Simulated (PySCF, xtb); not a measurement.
C₃H₅FOSi, SMILES C#C[Si@H](O)CF.

GFN2-xTB (xtb) at its own geometry gives an orbital gap of 5.08 eV and a dipole moment of 3.38 D.

The structure is a stationary point at PBE-D3(BJ)/def2-SVP. The structure was generated by enumeration; whether it is a known compound was not checked. Other conformers were not sampled.

What does PySCF with PBE/def2-TZVP give? (Estimate from the structure and the level; the computed values follow.)

gap 5.13 eV (levels -6.86 and -1.72 eV), dipole 2.04 D.
